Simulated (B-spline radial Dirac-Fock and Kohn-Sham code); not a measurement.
# Diagram lines of Pa²⁺

System: Pa²⁺, [Rn] 5f2 6d1, inside a Watson sphere of charge -2 and radius 1.8 Å (a model of the Madelung potential; inside it an electron's potential energy is raised by 16.0 eV).

Calculated with an atomic code on a B-spline grid, using Dirac-Fock energy differences between relaxed states, corrected for Breit and QED terms. A line energy is the difference of two single-hole energies; the list is a selection of electric-dipole transitions between resolved j subshells. Correlation and solid-state effects are left out.

```
 line  energy (keV)  wavelength (Å)
 Kβ2'       111.582         0.11112
Kβ2''       111.364         0.11133
  Kβ1       108.413         0.11436
  Kβ3       107.583         0.11525
  Kα1        95.863         0.12933
  Kα2        92.280         0.13436
  Lγ4        20.916         0.59277
  Lγ6        20.213         0.61340
  Lγ3        20.102         0.61677
  Lγ2        19.885         0.62351
  Lγ1        19.561         0.63382
  Lγ5        18.921         0.65526
  Lβ3        16.933         0.73218
  Lβ1        16.703         0.74230
  Lβ5        16.637         0.74521
  Lβ7        16.418         0.75518
  Lβ4        16.103         0.76994
  Lβ2        16.019         0.77399
 Lβ15        15.979         0.77593
  Lβ6        15.339         0.80831
```
